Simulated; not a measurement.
Someone proposes this structure and relaxes it. AlHF, start shape: bent 150.

```xyz
3

Al     0.0837     0.0000    -0.2847
H      1.5517     0.0000     0.1087
F     -1.6354     0.0000     0.1760
```
Charge 0, spin multiplicity 2.

Calculation: frozen-core MP2/def2-TZVP, unrestricted as run.

After 7 energy evaluations the energy has fallen by 64.0 kJ/mol and the intended bonds are there, in a shape that is bent, 116°. The end point (Cs): minimum.

Final distances Al1–H2 1.590 Å, Al1–F3 1.661 Å; angles at Al1 116°.

At the end point <S²> of the reference = 0.76. Bonds are judged by distance (1.2 times the sum of covalent radii, 1.32 for bridging hydrogen, 1.5 where pieces are held stiffly; atoms across a flat four-ring of two O, N, S or halogen bridges, and doubly bridged s-block atoms, are not joined).
